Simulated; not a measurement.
Stepwise reaction of `[CH3][Y]([F])[F]` with water, as a gas-phase model of exchange steps in deposition or etching. ΔE in kJ/mol.

Computed with an electronic-structure code on PBE0-D4/def2-TZVP structures; ΔE is electronic, products minus reactants. CCSD(T)/CBS adds triple-zeta CCSD(T) − MP2 to the extrapolated MP2 energy (def2 sets, frozen cores). This one scheme is used for every species. Functionals use def2-TZVPP. B3LYP here is the variant with VWN-RPA as its local correlation; programs differ in this. def2 core potentials past Kr. For Y outer-core shells are correlated without core-valence functions, which leaves a few kJ/mol of doubt a bond. One conformer a species, not always the lowest.

```json
{"step": "2", "reaction": "`[CH3][Y]([OH])[F]` + H₂O → `[CH3][Y]([OH])[OH]` + H–F", "PBE-D4": "61.7", "B3LYP-D4": "60.1", "ωB97M-V": "57.8", "CCSD(T)/CBS": "54.4"}
```

**Question.** Give the row of step 1, `[CH3][Y]([F])[F]` + H₂O → `[CH3][Y]([OH])[F]` + H–F. (Best estimate.)

**Answer.** The calculation gave: 
| step | reaction | PBE-D4 | B3LYP-D4 | ωB97M-V | CCSD(T)/CBS |
| --- | --- | --- | --- | --- | --- |
| 1 | `[CH3][Y]([F])[F]` + H₂O → `[CH3][Y]([OH])[F]` + H–F | 59.7 | 57.8 | 55.6 | 52.4 |

**Question.** By hand: ΔE of the 2 steps together at CCSD(T)/CBS.

**Answer.** (52.4) + (54.4) = 106.8 kJ/mol, or 53.4 kJ/mol a step.

In ΔE the steps differ by no more than 2.0 kJ/mol. All are uphill at CCSD(T)/CBS. PBE-D4 differs from CCSD(T)/CBS by 7.3 to 7.3 kJ/mol a step. Isolated molecules leave out the surface, adducts and barriers. Largest T1 diagnostic: 0.015.

Wall times of runs on species here (2 to 9 atoms): PBE-D4/def2-TZVPP single point (5 runs), 0.2 to 2.8 s each; B3LYP-D4/def2-TZVPP single point (5 runs), 0.25 to 4.1 s each; PBE0-D4/def2-TZVP relaxation (5 runs), 0.76 to 35 s each; CCSD(T)/def2-TZVPP single point (5 runs), 0.25 s to 2.2 min each. They ran on 2 to 4 threads of Arm Neoverse V1 (where recorded). Some hosts were shared with other jobs. The program was a development build.
